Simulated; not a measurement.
Species: CH₃BNSi, SMILES `N#C[B-][SiH3]` (charge -1, multiplicity 3).

Q: Give a relaxed geometry from PBE0-D3(BJ)/def2-TZVPD.

A: This is not unique; one that fits is the end point of this relaxation (other conformers can exist; outside a Z-matrix the atoms follow the SMILES, hydrogens last).
Cartesian coordinates (Å) in one orientation:
```xyz
7

N      3.298    -0.591     0.331
C      2.154    -0.334     0.453
B      0.744    -0.003     0.656
Si    -1.078     0.181     0.089
H     -1.770    -1.076    -0.387
H     -2.007     0.679     1.165
H     -1.341     1.145    -1.046
```
